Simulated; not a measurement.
Species: C2H6, charge 1, multiplicity 2. It need not be the lowest isomer of its formula. 
Geometry from a B3LYP-D3(BJ)/def2-TZVP optimisation:
```
C
H 1 1.0852
H 1 1.0852 2 118.33
H 1 1.0852 2 118.33 3 -154.61
C 1 1.9838 2 97.47 4 -102.70
H 5 1.0852 1 97.47 2 180.00
H 5 1.0852 6 118.33 1 102.70
H 5 1.0852 6 118.33 7 154.61
```
Charge +1, spin multiplicity 2.

Basis-set convergence of Hartree-Fock and CCSD correlation energies (hartree) with the program. Cores are frozen in the correlated levels unless marked. UHF or UKS for open shells. No spin-orbit coupling. Non-relativistic.

| basis | functions | E(HF) | E(corr, CCSD) |
|---|---|---|---|
| cc-pVDZ | - | -78.85820 | -0.29689 |
| cc-pVTZ | 144 | (withheld) | (withheld) |

Q: Some entries are withheld; supply them.

A: 
- cc-pVTZ, E(HF): -78.88528
- cc-pVTZ, E(corr, CCSD): -0.35185
